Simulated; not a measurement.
Kohn–Sham single points on C₃H₁₀BN, SMILES `CBC(C)N`.

```yaml
crystal:
  periodic: [false, false, false]
  atoms:
    - {symbol: C, position_ang: [-1.951380, 0.251439, 0.742633]}
    - {symbol: B, position_ang: [-0.417798, 0.139316, 0.972817]}
    - {symbol: C, position_ang: [0.640985, 0.228348, -0.178239]}
    - {symbol: C, position_ang: [1.613783, -0.949425, -0.110965]}
    - {symbol: N, position_ang: [0.072806, 0.304959, -1.518169]}
    - {symbol: H, position_ang: [-2.185872, 1.328541, 0.757218]}
    - {symbol: H, position_ang: [-2.270434, -0.119453, -0.234747]}
    - {symbol: H, position_ang: [-2.559488, -0.195215, 1.531052]}
    - {symbol: H, position_ang: [0.023799, 0.042233, 2.087685]}
    - {symbol: H, position_ang: [1.233415, 1.131432, 0.087663]}
    - {symbol: H, position_ang: [2.397917, -0.846659, -0.867813]}
    - {symbol: H, position_ang: [1.094087, -1.890833, -0.305000]}
    - {symbol: H, position_ang: [2.095205, -1.010249, 0.866864]}
    - {symbol: H, position_ang: [0.792897, 0.479623, -2.209213]}
    - {symbol: H, position_ang: [-0.601821, 1.055244, -1.592382]}
basis:
  gaussian: {orbitals: def2-TZVPP}
hamiltonian: {xc: {name: B3LYP}, dispersion: d4}
output: {forces: true, orbitals: {seedname: orbitals}}
```

```sh
$ dft run in.yaml --threads 4 --pin off --events-out ev --progress --plain --max-ram 10444MiB
```

Shortened log:

```
Functional definition: B3LYP
1454 factors; their error is unknown
mean field evaluation 1: about -5426.7897 eV, gradient 8.5e1 eV
mean field evaluation 2: about -5410.7476 eV, gradient 1.2e2 eV
mean field evaluation 4: about -5442.7503 eV, gradient 6.8e0 eV
mean field evaluation 8: about -5442.8476 eV, gradient 1.0e-1 eV
mean field evaluation 16: about -5442.8244 eV, gradient 5.9e-4 eV
mean field -5442.82435982 eV, -200.0201059445 hartree, gradient 1.7e-5 eV, S^2 0.000000; 0 other end points of the search recorded, 0 dependent functions left out
reference -5442.82466392 eV, -200.0201171199 hartree; 20, 20 occupied and 275, 275 virtual orbitals, 1454 factors
Total energy: -5443.24807023 eV, -200.0356770148 hartree
Atom 0 at    -1.951380     0.251439     0.742633 Å, force    -0.070290     0.005376    -0.001756 eV/Å
Atom 1 at    -0.417798     0.139316     0.972817 Å, force     0.047383    -0.007057     0.156053 eV/Å
Atom 2 at     0.640985     0.228348    -0.178239 Å, force     0.035648     0.133904     0.280921 eV/Å
Atom 3 at     1.613783    -0.949425    -0.110965 Å, force     0.166402    -0.186062     0.007697 eV/Å
Atom 4 at     0.072806     0.304959    -1.518169 Å, force    -0.077754     0.068958    -0.226427 eV/Å
Atom 5 at    -2.185872     1.328541     0.757218 Å, force    -0.007732    -0.033350    -0.006472 eV/Å
Atom 6 at    -2.270434    -0.119453    -0.234747 Å, force    -0.002476     0.017729     0.056563 eV/Å
Atom 7 at    -2.559488    -0.195215     1.531052 Å, force     0.016210     0.014776    -0.040490 eV/Å
Atom 8 at     0.023799     0.042233     2.087685 Å, force    -0.053584     0.009242    -0.114912 eV/Å
Atom 9 at     1.233415     1.131432     0.087663 Å, force    -0.020939    -0.028996    -0.028840 eV/Å
Atom 10 at     2.397917    -0.846659    -0.867813 Å, force    -0.030344    -0.017096     0.036327 eV/Å
Atom 11 at     1.094087    -1.890833    -0.305000 Å, force     0.036890     0.036330     0.012650 eV/Å
Atom 12 at     2.095205    -1.010249     0.866864 Å, force    -0.015571    -0.006164    -0.058135 eV/Å
Atom 13 at     0.792897     0.479623    -2.209213 Å, force    -0.023398     0.002518    -0.029769 eV/Å
Atom 14 at    -0.601821     1.055244    -1.592382 Å, force    -0.000447    -0.010108    -0.043410 eV/Å
Dipole moment:     0.063549     0.243048    -0.052098 e Å
```

Run time 6 s (4 threads of an Arm Neoverse V1 on a shared host); peak host memory 0.89 GiB.

With the line `hamiltonian: {xc: r2scan, dispersion: d4}` (abridged; 6 s):

```
Functional definition: r2SCAN
mean field evaluation 16: about -5438.8995 eV, gradient 1.3e-2 eV
mean field -5438.89953616 eV, -199.8758713352 hartree, gradient 1.9e-5 eV, S^2 0.000000
Total energy: -5438.96950486 eV, -199.8784426378 hartree
Atom 0 force     0.011774    -0.030771     0.001333 eV/Å
Atom 1 force    -0.002153     0.010975     0.053075 eV/Å
Atom 2 force    -0.039291     0.078553     0.206487 eV/Å
Atom 3 force     0.114713    -0.119429     0.011514 eV/Å
Atom 4 force    -0.102132    -0.077136    -0.191914 eV/Å
Atom 5 force    -0.006268    -0.018444    -0.009196 eV/Å
Atom 6 force    -0.005850     0.022157     0.008666 eV/Å
Atom 7 force    -0.001702     0.022426    -0.015805 eV/Å
Atom 8 force    -0.003009    -0.000445    -0.023950 eV/Å
Atom 9 force     0.031037     0.031262     0.016485 eV/Å
Atom 10 force    -0.008884    -0.003125    -0.001207 eV/Å
Atom 11 force     0.003550     0.013555     0.001841 eV/Å
Atom 12 force    -0.007443     0.001869    -0.022910 eV/Å
Atom 13 force     0.024448     0.031172    -0.027291 eV/Å
Atom 14 force    -0.008791     0.037379    -0.007127 eV/Å
Dipole moment:     0.057646     0.242126    -0.062919 e Å
```

B3LYP takes the VWN-RPA correlation (the form of Gaussian; ORCA's B3LYP/G).
